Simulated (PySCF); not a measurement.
## NMR parameters of Cu(SMe2)I

Cu(SMe2)I, C2H6CuIS, point group Cs.

Cartesian coordinates in Å; atom numbers follow the order of the lines, from 1:
```xyz
11

Cu   -0.861    0.558   -1.865
S    -0.737    0.477    0.343
C     0.948    1.045    0.678
C    -0.572   -1.293    0.677
H     1.675    0.513    0.050
H     1.178    0.904    1.743
H     0.976    2.116    0.438
H     0.208   -1.743    0.048
H    -0.347   -1.447    1.742
H    -1.540   -1.753    0.440
I    -0.831    0.538   -4.263
```

GIAO calculations in PySCF 2.14.0 with density-fitted response routines on the PBE0-D3(BJ)/def2-SVP structure: isolated species, scalar relativity only through the core potential, equivalent atoms averaged; basis pcSseg-1 (pcSseg-2 on Cu, def2-TZVP on I).

**Question.** Give the isotropic shieldings (ppm) with B3LYP, PBE, PBE0.

**Answer.** 
| atoms | environment | B3LYP | PBE | PBE0 |
| --- | --- | --- | --- | --- |
| Cu1 | Cu bonded to I, S | 1244 | 1092 | 1274 |
| S2 | sulfur bonded to 2 C, Cu | 564 | 555 | 598 |
| C3/C4 | carbon bonded to S, 3 H | 154.0 | 153.7 | 160.3 |
| H5/H6/H7/H8/H9/H10 | hydrogen on a carbon bonded to S | 29.02 | 28.82 | 28.91 |
| HOMO–LUMO gap (eV) | – | 5.24 | 3.69 | 5.69 |

**Question.** And the chemical shifts, against references computed in the same way?

**Answer.** 
```json
{"atoms": "S2", "nucleus, reference": "33S, CS2", "B3LYP": "-79", "PBE": "-64", "PBE0": "-102"}
{"atoms": "C3/C4", "nucleus, reference": "13C, TMS", "B3LYP": "25.3", "PBE": "26.3", "PBE0": "24.1"}
{"atoms": "H5/H6/H7/H8/H9/H10", "nucleus, reference": "1H, TMS", "B3LYP": "2.36", "PBE": "2.38", "PBE0": "2.36"}
```

**Question.** Which part of the shielding of Cu1 depends on the functional?

**Answer.** Diamagnetic: B3LYP 2408, PBE 2407, PBE0 2408 ppm; paramagnetic: B3LYP -1164, PBE -1315, PBE0 -1134 ppm. The diamagnetic part, set mainly by inner electrons, hardly moves; the paramagnetic part goes with low-lying magnetically allowed excitations and carries the spread.

I is described by an effective core potential, so it has no shielding of its own here; spin–orbit effects on the atoms bonded to it, which can be large, are absent, and the values of these neighbours are rough.

Time and hardware: 3 timed runs behind this (inputs of 11 atoms) took 88 s to 3.1 min of wall time each, on one thread of Intel Xeon at 2.5 GHz. The hosts were shared, so the times are rough.
